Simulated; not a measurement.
BH5O (SMILES B.O) moved off its minimum; all values from the program, cores frozen in correlated methods.
(charge 0, multiplicity 1)
```xyz
7

B      0.8807    -0.0621     0.2486
H      1.3929    -1.0253     0.3979
H      1.5026     0.8502    -0.3068
H      0.6627     0.5547     1.4168
O     -0.7631    -0.2730    -0.3143
H     -0.8208    -0.6250    -1.0929
H     -1.0955     0.6132    -0.1661
```

```tsv
level	largest force (eV/Å)	on atom	rms difference from CCSD(T)/cc-pVTZ (eV/Å)	dipole (D)
HF/def2-TZVPP	8.30	O5	0.421	4.51
PBE/def2-TZVPP	9.09	O5	0.174	4.51
r2SCAN/def2-TZVPP	8.85	O5	0.053	4.55
B3LYP/def2-TZVPP	8.79	O5	0.084	4.50
wB97M-V/def2-TZVPP	8.82	O5	0.075	4.53
MP2/cc-pVTZ	9.03	O5	0.056	4.54
CCSD(T)/cc-pVTZ	8.98	O5	0.000	4.53
```

The differences count from one level among others, with limits of its own. Forces at CCSD(T)/cc-pVTZ (eV/Å):

```tsv
atom	Fx	Fy	Fz
B1	-0.746	4.492	2.359
H2	0.788	-2.743	-0.131
H3	-0.768	-0.779	-0.779
H4	-0.237	-1.198	-1.521
O5	2.215	2.746	8.263
H6	-0.855	-2.522	-7.476
H7	-0.397	0.003	-0.715
```
